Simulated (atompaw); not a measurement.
# Logarithmic derivatives: hydrogen (H), PAW (atompaw)

* Element: hydrogen (H)
* Generator: atompaw 4.2.0.5
* Type: PAW
* Functional: PBEsol
* Relativity: non-relativistic
* Frozen core: none
* Valence charge: 1
* Reference configuration: 1s1
* Partial waves: 1s (bound): rc 1.75 bohr; 1s channel at 1.5 Ry: rc 1.75 bohr; 2p channel at 0.4 Ry: rc 1.40 bohr
* Local potential: vpsmatchnc scheme with l = 2 at 0 Ry, radius 1.25 bohr
* Core correction: none
* Augmentation charge: sinc compensation charge, radius 1.55 bohr; PAW radius 1.75 bohr; waves and projectors: custom polynom gramschmidtortho

The phase is arctan(r·u′/u) with u = r·R(r), unwrapped; energies in Ry, scanned from -2 to 5 Ry. A pole is an energy at which the radial function vanishes at the test radius. The pseudo phase is shifted by a multiple of π to meet the all-electron one at the reference energy, and phase errors are pseudo minus all-electron; the curves can meet again beyond the range given. Levels narrower than the energy grid can be missing from the lists of poles.

```tsv
channel	radius (bohr)	reference energy (Ry)	poles, all-electron	poles, pseudo	unbroken range about the reference energy with phases within 0.05 rad	phase error 1 Ry above the reference energy (rad)
s	1.75	-0.47	0.76	0.76	the whole range	-0.000
p	1.75	0.40	none	none	the whole range	+0.002
```

Phases in the p channel:

```csv
E (Ry),all-electron,pseudo
-2.00,1.209,1.209
-1.76,1.192,1.192
-1.52,1.173,1.173
-1.28,1.150,1.151
-1.04,1.125,1.125
-0.80,1.095,1.095
-0.56,1.059,1.059
-0.32,1.015,1.015
-0.08,0.961,0.962
0.16,0.894,0.894
0.40,0.807,0.807
0.64,0.692,0.692
0.88,0.539,0.539
1.12,0.334,0.335
1.36,0.073,0.075
1.60,-0.223,-0.221
1.84,-0.511,-0.508
2.08,-0.753,-0.748
2.32,-0.938,-0.934
2.56,-1.077,-1.073
2.80,-1.181,-1.178
3.04,-1.262,-1.258
3.28,-1.326,-1.323
3.52,-1.378,-1.375
3.76,-1.421,-1.418
4.00,-1.457,-1.454
4.24,-1.488,-1.486
4.48,-1.516,-1.514
4.72,-1.541,-1.540
4.96,-1.564,-1.564
```

Cost: the atompaw run behind this took 0.26 s of wall time on one thread (processor not recorded).
